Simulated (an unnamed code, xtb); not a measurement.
# CH3Cl3Sn: which of two structures lies lower

Structure I: `[CH3][Sn]([Cl])([Cl])[Cl]`, a singlet. Structure II: a singlet given by its coordinates. Both are isolated molecules in the gas phase, relaxed with PBE0-D3(BJ)/def2-SVP.

I (Å):

```yaml
atoms:
  - { symbol: C, position_ang: [-2.5164, 0.4612, 1.0537] }
  - { symbol: Cl, position_ang: [0.2127, 0.4302, -1.4428] }
  - { symbol: Cl, position_ang: [0.6310, -1.3096, 1.8534] }
  - { symbol: Cl, position_ang: [-1.7304, -2.6933, -0.7107] }
  - { symbol: Sn, position_ang: [-0.9424, -0.7097, 0.2359] }
  - { symbol: H, position_ang: [-2.3055, 0.6255, 2.1182] }
  - { symbol: H, position_ang: [-2.5507, 1.4163, 0.5138] }
  - { symbol: H, position_ang: [-3.4570, -0.0898, 0.9259] }
```

II (Å):

```yaml
atoms:
  - { symbol: C, position_ang: [-0.4725, 1.3745, -0.5881] }
  - { symbol: Cl, position_ang: [0.0366, 1.8262, 1.0737] }
  - { symbol: Cl, position_ang: [1.8098, -1.2343, 0.1178] }
  - { symbol: Cl, position_ang: [-1.6399, -1.4311, 1.2258] }
  - { symbol: Sn, position_ang: [0.5249, -0.8412, 2.1289] }
  - { symbol: H, position_ang: [-1.3542, 0.7305, -0.4931] }
  - { symbol: H, position_ang: [-0.6944, 2.3079, -1.1163] }
  - { symbol: H, position_ang: [0.3597, 0.8261, -1.0441] }
```

Close contacts (Å): C1–Cl2 1.80, Cl2–Sn5 2.91, Cl3–Sn5 2.42, Cl4–Sn5 2.42, C1–H6 1.10, C1–H7 1.10, C1–H8 1.10.

Problem. Estimate which is lower in electronic energy at CCSD(T)/def2-SVP + ΔMP2/def2-TZVPP, and by roughly how much.

Solution. The CCSD(T)/def2-SVP + ΔMP2/def2-TZVPP calculation puts structure I lower, by 14.9 kcal/mol.

How the difference moves with the method:

```json
{"level": "GFN2-xTB", "geometry": "GFN2-xTB", "E(II) − E(I) (kcal/mol)": "−35.6", "departure from the last row (kcal/mol)": "−50.5", "job, with rough time for the two": "optimisation"}
{"level": "HF/STO-3G", "geometry": "GFN2-xTB", "E(II) − E(I) (kcal/mol)": "+74.1", "departure from the last row (kcal/mol)": "+59.3", "job, with rough time for the two": "single point, 1.3 s"}
{"level": "r2SCAN-D4/def2-SVP", "geometry": "GFN2-xTB", "E(II) − E(I) (kcal/mol)": "+13.2", "departure from the last row (kcal/mol)": "−1.6", "job, with rough time for the two": "single point, 5 s"}
{"level": "PBE0-D3(BJ)/def2-SVP", "geometry": "PBE0-D3(BJ)/def2-SVP", "E(II) − E(I) (kcal/mol)": "+12.8", "departure from the last row (kcal/mol)": "−2.1", "job, with rough time for the two": "optimisation, 3 min"}
{"level": "HF/def2-SVP", "geometry": "PBE0-D3(BJ)/def2-SVP", "E(II) − E(I) (kcal/mol)": "+18.2", "departure from the last row (kcal/mol)": "+3.3", "job, with rough time for the two": "part of the CCSD(T) run"}
{"level": "MP2/def2-SVP", "geometry": "PBE0-D3(BJ)/def2-SVP", "E(II) − E(I) (kcal/mol)": "+21.9", "departure from the last row (kcal/mol)": "+7.0", "job, with rough time for the two": "part of the CCSD(T) run"}
{"level": "CCSD(T)/def2-SVP", "geometry": "PBE0-D3(BJ)/def2-SVP", "E(II) − E(I) (kcal/mol)": "+18.2", "departure from the last row (kcal/mol)": "+3.4", "job, with rough time for the two": "single point"}
{"level": "CCSD(T)/def2-SVP + ΔMP2/def2-TZVPP", "geometry": "PBE0-D3(BJ)/def2-SVP", "E(II) − E(I) (kcal/mol)": "+14.9", "departure from the last row (kcal/mol)": "", "job, with rough time for the two": "single point, 46 s"}
```

GFN2-xTB puts the two in the other order. The largest departure from CCSD(T)/def2-SVP + ΔMP2/def2-TZVPP is that of HF/STO-3G, 59.3 kcal/mol. The last row adds to CCSD(T) the change of the MP2 difference between the two basis sets, here −3.4 kcal/mol, a large step that makes the value less sure.

With harmonic frequencies from PBE0-D3(BJ)/def2-SVP (ideal gas, rigid rotor, one conformer each, 298.15 K, 1 atm): on the last row, ΔE + ΔZPE = +15.7 kcal/mol. A mode under 50 cm⁻¹ makes harmonic enthalpies and free energies unreliable, so none is given.

The correlated steps freeze 20 core orbitals; the filled d shell of Sn is correlated, in a basis made for valence electrons. Atoms past krypton carry core potentials in the def2 sets, other sets are all-electron and non-relativistic, and no spin–orbit term is included. Run with the unnamed code, xtb 6.7.1; the last row on 2 threads of Arm Neoverse V1 on a shared host.
